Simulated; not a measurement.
A set of 12 reactions (substitution), with CCSD(T)/CBS values in kJ/mol:

| reaction | ΔE |
| --- | --- |
| `COCOC(C)=O` + `C[SeH]` → `C[Se]C(C)=O` + `COCO` | 26.5 |
| `COCCF` + `OC(F)[SiH3]` → `FCOC(F)[SiH3]` + `COC` | 17.0 |
| `COB(N)O` + `[OH][Sn][F]` → `C[O][Sn][F]` + `NB(O)O` | -4.7 |
| `CC(C)=N[SiH3]` + `OB(Cl)Cl` → `COB(Cl)Cl` + `C/C=N\[SiH3]` | 72.1 |
| `C[SiH]1BCC1` + `C[AsH]C` → `C[As](C)C` + `B1CC[SiH2]1` | 15.9 |
| `CBS` + `C[O][In]([OH])[SH]` → `C[O][In]([SH])[O]C` + `BS` | 111.3 |
| `C#CCCCCC` + H₂Te → `CCC[TeH]` + `C#CCC` | -7.0 |
| `BCC(F)Cl` + HCl → `FC(Cl)Cl` + `BC` | 47.8 |
| `COCC=N` + `N=CF` → `N=CN=CF` + `COC` | 4.1 |
| `Br[C]1=[CH][AlH]1` + H–F → `F[C]1=[CH][AlH]1` + HBr | 38.3 |
| `C[SiH2]OB[SiH3]` + `FB(Cl)[SeH]` → `C[Se]B(F)Cl` + `[SiH3]BO[SiH3]` | 47.1 |
| `C=CC[SiH3]` + `N[SiH3]` → `C=CCN[SiH3]` + SiH₄ | 68.1 |

Computed with an electronic-structure code on PBE0-D4/def2-TZVP structures; ΔE is electronic, products minus reactants. CCSD(T)/CBS is the MP2 limit (def2-TZVPP, def2-QZVPP) plus CCSD(T) − MP2 in def2-TZVPP, frozen cores. This one scheme is used for every species. DFT in def2-TZVPP. B3LYP here is the variant with VWN-RPA as its local correlation; programs differ in this. def2 core potentials past Kr. For As, Br, In, Se, Sn, Te outer-core shells are correlated without core-valence functions, which leaves a few kJ/mol of doubt a bond. Scalar relativity is left out up to krypton. Each species was taken in one conformer, which may not be the lowest.

(1) Give the mean, mean absolute and largest difference (level minus CCSD(T)/CBS, kJ/mol) for: PBE-D4, r2SCAN-D4, ωB97X-V, ωB97M-V, PBE, PBE0, B3LYP, HF/def2-TZVPP, MP2/def2-TZVPP, CCSD/def2-TZVPP, MP2/def2-QZVPP, HF/CBS(def2), MP2/CBS(def2), CCSD/CBS(def2). (An estimate is asked.)

The largest T1 diagnostic in the set is 0.018, for `[OH][Sn][F]` (customary mark 0.02).

CCSD(T)/CBS is a level of theory with its own doubt, and the functionals carry their triple-zeta basis error, so these figures describe this set and don't rank the functionals.

Results:

(1) Computed: 
| level | mean | mean absolute | largest |
| --- | --- | --- | --- |
| PBE-D4 | -4.0 | 4.8 | -13.2 |
| r2SCAN-D4 | -1.8 | 4.4 | -13.8 |
| ωB97X-V | -1.5 | 5.4 | -19.4 |
| ωB97M-V | 0.0 | 4.0 | -16.9 |
| PBE | -4.7 | 5.4 | -15.4 |
| PBE0 | -1.6 | 4.0 | -13.2 |
| B3LYP | -5.0 | 6.1 | -18.8 |
| HF/def2-TZVPP | -2.6 | 9.1 | 28.2 |
| MP2/def2-TZVPP | 0.6 | 3.1 | 10.8 |
| CCSD/def2-TZVPP | -0.1 | 3.3 | 8.2 |
| MP2/def2-QZVPP | 1.0 | 3.7 | 13.1 |
| HF/CBS(def2) | -2.6 | 9.0 | 27.9 |
| MP2/CBS(def2) | 1.4 | 4.6 | 15.0 |
| CCSD/CBS(def2) | 0.6 | 1.3 | 3.5 |

Wall-clock times of runs on species here (2 to 19 atoms): PBE-D4/def2-TZVPP single point (47 runs), 0.2 to 14 s each on 2 to 4 threads, plus one NVIDIA H100 GPU for 3 of the runs; B97M-V/def2-TZVPP single point (37 runs), 0.45 to 20 s each on 2 to 4 threads, plus one NVIDIA H100 GPU for 2 of the runs; PBE0-D4/def2-TZVP relaxation (47 runs), 0.65 s to 2.2 min each on 2 to 4 threads, plus one NVIDIA H100 GPU for 4 of the runs; PBE0-D4/def2-TZVP vibrational analysis (36 runs), 1.2 s to 4.2 min each on 2 to 4 threads, plus one NVIDIA H100 GPU for one of the runs. They ran on various AMD EPYC, Arm Neoverse and Intel Xeon processors (where recorded). Some hosts and some GPUs were shared, so the times are rough. The program was a development build.
